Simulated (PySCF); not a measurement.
# 31P chemical shifts

PySCF 2.14 calculation with GFN2-xTB geometry and shielding tensors at PBE0/pcSseg-1 (GIAO); no solvent model, equivalent nuclei averaged, one conformer, no relativistic terms.

Shieldings were converted by a linear fit to measured shifts: 31P (scatter 18.1 ppm rms vs H3PO4, solution or neat liquid). A few per cent of atoms miss by over 2 rms, more outside the fitted compound classes.

Problem. Give the 31P shifts of `C=C(C)/P=P\C(C)(C)C`, `C[Si@H](P)O[SiH2]O[SiH3]`, `FC(F)(F)p1p([SiH3])p1[SiH3]`, `C=C[P@@](=C)(C)/C=C\C`, `C1CP(C2CC2)CCP1`, `C=C/P=C\C(C)(C)C`.

Solution. 
```
                                                         compound                                            environment  δ (ppm)
[CH2:1]=[C:2]([CH3:3])/[P:4]=[P:5]\[C:6]([CH3:7])([CH3:8])[CH3:9]                          P5: phosphorus bonded to C, P    523.4
[CH2:1]=[C:2]([CH3:3])/[P:4]=[P:5]\[C:6]([CH3:7])([CH3:8])[CH3:9]                          P4: phosphorus bonded to C, P    462.3
                                         C[Si@H](P)O[SiH2]O[SiH3]                           phosphorus bonded to Si, 2 H   -230.5
      [F:1][C:2]([F:3])([F:4])[p:5]1[p:6]([SiH3:7])[p:8]1[SiH3:9]                                    P5: ring phosphorus   -136.2
      [F:1][C:2]([F:3])([F:4])[p:5]1[p:6]([SiH3:7])[p:8]1[SiH3:9]                             P6/8: ring phosphorus (×2)   -236.8
                                            C=C[P@@](=C)(C)/C=C\C                               phosphorus bonded to 4 C     -8.6
[CH2:1]1[CH2:2][P:3]([CH:4]2[CH2:5][CH2:6]2)[CH2:7][CH2:8][PH:9]1     P3: phosphorus bonded to 3 C, in a 6-membered ring    -22.6
[CH2:1]1[CH2:2][P:3]([CH:4]2[CH2:5][CH2:6]2)[CH2:7][CH2:8][PH:9]1  P9: phosphorus bonded to 2 C, H, in a 6-membered ring    -83.6
                                                 C=C/P=C\C(C)(C)C                               phosphorus bonded to 2 C    225.5
```

Problem. Order these by 31P shift, lowest first.
A. C[Si@@H](P)[Si@@H](O)O[SiH3]
B. Cc1cpc(C(F)(F)F)cn1
C. C#C[P@](=C)(C)CCC
D. C=CC[P@@](=C)(C)C=C

Solution. A (-245.4 ppm, phosphorus bonded to Si, 2 H), C (-17.2 ppm, phosphorus bonded to 4 C), D (-0.3 ppm, phosphorus bonded to 4 C), B (224.4 ppm, phosphorus bonded to 2 C, in a 6-membered ring).

Cost: 10 timed runs behind this (PBE0/pcSseg-1 NMR shielding; inputs of 15 to 23 atoms) took 34 s to 2.1 min of wall time each (median 51 s), on one thread of various Arm Neoverse and Intel Xeon processors (where recorded). Some hosts were shared with other jobs.
